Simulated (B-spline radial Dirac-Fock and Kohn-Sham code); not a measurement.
**Dipole and non-dipole photoemission parameters of Es⁴⁺ 4f5/2**

System: the Es⁴⁺ ion, [Rn] 5f9; threshold 625.9 eV (orbital energy of the model). Level of theory: Dirac-Hartree-Slater photoionisation with a Latter tail; cross sections with all multipoles, angular parameters from the dipole term and its interference with E2; an atomic code on a B-spline grid.

For linearly polarised light dσ/dΩ = σ/(4π) [1 + β P₂(cos θ) + (δ + γ cos²θ) sin θ cos φ], with θ from the polarisation vector and φ the angle between the beam and the projection of the electron momentum on the plane normal to the polarisation.

```csv
hν (eV),σ (kb),β,γ,δ
635,161,0.807,0.125,-0.008
657,526,1.411,0.063,-0.003
678,940,1.150,0.026,-0.001
766,1560,0.450,-0.022,-0.002
800,1500,0.382,-0.029,-0.003
960,1150,0.414,-0.053,-0.002
1340,570,0.711,-0.061,0.023
1370,541,0.728,-0.059,0.025
1820,258,0.914,0.008,0.052
3450,37.3,1.082,0.415,0.124
3680,?,?,?,?
5414.7,7.97,1.049,0.860,0.194
6000,5.51,1.031,0.973,0.214
8047.8,1.85,0.963,1.304,0.281
9470,0.992,0.917,1.489,0.326
9620,0.934,0.912,1.507,0.330
11800,0.417,0.850,1.738,0.396
15000,0.158,0.772,2.000,0.488
```

Q: Give the values at 3680 eV.

A: σ = 30.1 kb, β = 1.083, γ = 0.473, δ = 0.133.

Values without a named source are computed, but for edge energies of neutral atoms, which are taken from tables.
